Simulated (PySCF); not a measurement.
Species: C9H16P (charge +1).
Numbering: `[CH:1]#[C:2][CH2:3][P@H+:4]1[C@H:5]([CH2:6][CH3:7])[C@@H:8]1[CH2:9][CH3:10]` (hydrogens: H11 on C1; H12, H13 on C3; H14 on P4; H15 on C5; H16, H17 on C6; H18, H19, H20 on C7; H21 on C8; H22, H23 on C9; H24, H25, H26 on C10)

Cartesian coordinates in Å at the PBE0-D3(BJ)/def2-SVP level; atoms count from 1:
```
atom  x, y, z in Å
C1     4.342   -0.626    0.267
C2     3.307   -1.221    0.461
C3     2.049   -1.911    0.662
P4     0.721   -1.022   -0.213
C5    -0.981   -0.863    0.389
C6    -2.165   -0.942   -0.551
C7    -3.397   -0.283    0.056
C8    -0.116    0.394    0.532
C9    -0.336    1.661   -0.264
C10    0.908    2.532   -0.322
H11    5.276   -0.112    0.107
H12    1.752   -1.952    1.725
H13    2.075   -2.949    0.287
H14    0.898   -0.951   -1.606
H15   -1.131   -1.401    1.336
H16   -1.922   -0.475   -1.519
H17   -2.367   -2.004   -0.762
H18   -4.251   -0.370   -0.631
H19   -3.235    0.787    0.251
H20   -3.682   -0.762    1.004
H21    0.243    0.571    1.556
H22   -1.164    2.207    0.221
H23   -0.687    1.421   -1.280
H24    0.712    3.453   -0.887
H25    1.744    2.008   -0.813
H26    1.243    2.823    0.686
```

All values: PBE0/pcSseg-1 (PySCF, non-relativistic), on one gas-phase PBE0-D3(BJ)/def2-SVP geometry that isn't relaxed in the solvent. The solvent is an IEF-PCM continuum (Bondi radii, 1.10 Å for H, scaled by 1.2). The model holds no explicit solvent molecules, cavitation or dispersion.

```
run  E − E(gas) (kJ/mol)  HOMO (eV)  HOMO–LUMO gap (eV)
gas                 0.00     -11.90                7.08
  P              -176.00      -9.06                7.45
  Q              -216.47      -8.47                7.56
```

Question: The runs were made in acetone and chloroform. Which run belongs to which solvent?

Answer: P = chloroform, Q = acetone. The dielectric constants are 4.711 (chloroform), 20.49 (acetone), and the energy falls further as ε rises. In this model the ground state sees the solvent through ε alone.

Question: How constant is the ratio of the lowering to 1 − 1/ε?

Answer: 
```json
{"solvent": "chloroform", "1 − 1/ε": "0.788", "E − E(gas) (kJ/mol)": "-176.00", "ratio (kJ/mol)": "-223.4", "polarisation term (kJ/mol)": "-181.54"}
{"solvent": "acetone", "1 − 1/ε": "0.951", "E − E(gas) (kJ/mol)": "-216.47", "ratio (kJ/mol)": "-227.6", "polarisation term (kJ/mol)": "-226.79"}
```

The ratio changes by +1.9 % in size from chloroform to acetone. The polarisation term is half the interaction of the solute with the induced surface charges.

The run took 76 s of wall time on one thread, Arm Neoverse V1 (aarch64) (shared host), and the process peaked at 1.4 GiB of memory. This is the whole shielding run at PBE0/pcSseg-1 in acetone, SCF included.
